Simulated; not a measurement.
The numbers below are computed, except where a source is named.
Po+, 83 electrons, occupied as [Hg] 6p3. Code: a radial shooting solver on a logarithmic mesh with Libxc functionals. Model: scalar-relativistic Kohn-Sham, LDA (Slater exchange, Perdew-Wang correlation), spin-polarised, spherical densities, finite nucleus; open shells are filled with parallel spins first (spin-orbit coupling, left out, can overturn this in heavy ions); Fermi nuclear charge, rms radius 5.5628 fm. Some entries of the table are withheld. Estimate them.

| orbital | occ. | eigenvalue (eV) | <1/r> (bohr^-1) |
|---|---|---|---|
| 1s up | 1 | -93147.08 | 105.1 |
| 1s down | 1 | -93147.02 | 105.1 |
| 2s up | 1 | -16821.51 | 24.71 |
| 2s down | 1 | -16821.48 | 24.71 |
| 2p up | 3 | -14362.65 | 21.53 |
| 2p down | 3 | -14362.61 | 21.53 |
| 3s up | 1 | -4088.820 | 9.153 |
| 3s down | 1 | -4088.786 | 9.153 |
| 3p up | 3 | -3388.456 | 8.237 |
| 3p down | 3 | -3388.419 | 8.237 |
| 3d up | 5 | -2692.921 | 7.717 |
| 3d down | 5 | -2692.887 | 7.717 |
| 4s up | 1 | -956.5885 | 3.957 |
| 4s down | 1 | -956.5354 | 3.957 |
| 4p up | 3 | -726.9843 | 3.545 |
| 4p down | 3 | -726.9266 | 3.545 |
| 4d up | 5 | -467.3008 | 3.192 |
| 4d down | 5 | -467.2371 | 3.192 |
| 4f up | 7 | -182.0192 | 2.814 |
| 4f down | 7 | -181.9494 | 2.815 |
| 5s up | 1 | -180.5064 | 1.697 |
| 5s down | 1 | -180.3603 | 1.697 |
| 5p up | 3 | -114.8344 | 1.457 |
| 5p down | 3 | -114.6642 | 1.458 |
| 5d up | 5 | (1) | 1.116 |
| 5d down | 5 | (2) | 1.123 |
| 6s up | 1 | -25.8607 | 0.6362 |
| 6s down | 1 | -24.3077 | 0.6445 |
| 6p up | 3 | -13.8700 | 0.4853 |
| 6p down | 0 | -12.1230 | 0.4821 |

Answer. 
(1) 5d up eigenvalue (eV): -41.9634
(2) 5d down eigenvalue (eV): -41.5606

The run behind this took 0.36 s of wall time on one thread (processor not recorded).
